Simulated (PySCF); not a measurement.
H3BeFOSi (SMILES [F][Be][O][SiH3]), singlet, geometry from GFN2-xTB (such geometries of metal compounds can be far from the true shape).

The PySCF input:
```python
from pyscf import gto, scf, dft, solvent

mol = gto.M(
    atom='''
Be    0.607897    0.199153    1.187850
F     1.368338    0.427130    2.316873
O    -0.049722   -0.037683   -0.018912
Si   -0.810153   -0.246512   -1.434417
H    -2.224635   -0.422597   -1.105635
H    -0.225601   -1.434675   -2.056561
H    -0.556474    0.969135   -2.207914
''',
    basis='cc-pvdz',
    charge=0,
    spin=0,
    verbose=3,
)

mf = dft.RKS(mol)
mf.xc = 'pbe0'
mf = mf.PCM()
mf.with_solvent.method = 'IEF-PCM'
mf.with_solvent.eps = 78.3553
mf.with_solvent.vdw_scale = 1.4
mf.kernel()
```

Question: What does this run give for the HOMO-LUMO gap, number of basis functions, Mulliken (on the basis functions themselves) charges in atom order, dipole moment, nuclear repulsion energy, HOMO energy?

Answer: 
The HOMO-LUMO gap comes out as 8.85 eV and the number of basis functions is 75. The Mulliken (on the basis functions themselves) charges in atom order is Be1 0.35, F2 -0.31, O3 -0.26, Si4 0.47, H5 -0.08, H6 -0.08, H7 -0.08, the dipole moment is 1.59 D and the nuclear repulsion energy is 126.8565 Eh. The HOMO energy is -8.74 eV.
